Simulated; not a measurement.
Values are calculated unless marked as measured or tabulated.
Task: The mean radii <r> (bohr) of the occupied orbitals of an atom or ion are listed with their occupations. Level of theory: scalar-relativistic Kohn-Sham, PBE, spin-polarised, spherical densities, finite nucleus; Fermi nuclear charge, rms radius of each element as measured or else 0.836 A^(1/3) + 0.57 fm (a radial shooting solver on a logarithmic mesh with Libxc functionals).

orbital  occ.      <r>
1s down     1  0.01069
1s up       1  0.01069
2s up       1  0.04483
2s down     1  0.04483
2p up       3  0.04412
2p down     3  0.04412
3s up       1   0.1165
3s down     1   0.1165
3p up       3   0.1247
3p down     3   0.1247
3d up       5   0.1146
3d down     5   0.1146
4s up       1   0.2489
4s down     1   0.2489
4p up       3   0.2757
4p down     3   0.2757
4d up       5   0.2847
4d down     5   0.2847
4f up       7   0.2720
4f down     7   0.2720
5s up       1   0.4966
5s down     1   0.4966
5p up       3   0.5696
5p down     3   0.5697
5d up       5   0.6491
5d down     5   0.6489
6s up       1    1.054
6s down     1    1.049
6p up       3    1.331
6p down     3    1.320
5f up       7   0.8323
5f down     7   0.8264
7s up       1    2.663
6d up       4    2.034
7s down     1    2.760
7d up       1    10.13

Name the element and its charge. Open shells, if any, are filled with parallel spins first.

Result: Z = 107, bohrium, charge 0: Bh in [Rn] 5f14 6d4 7s2 7d1. The 1s radius gives Z: for a bare nucleus <r> = (2 gamma + 1)/(2Z) with gamma = sqrt(1 - (Z/c)^2), 0.01051 bohr for Z = 107, and screening makes it slightly larger (0.01069 here). The occupations add up to 107, and the charge is Z minus that.

Timing: the calculation behind this needed 0.51 s of wall time on one thread (processor not recorded).
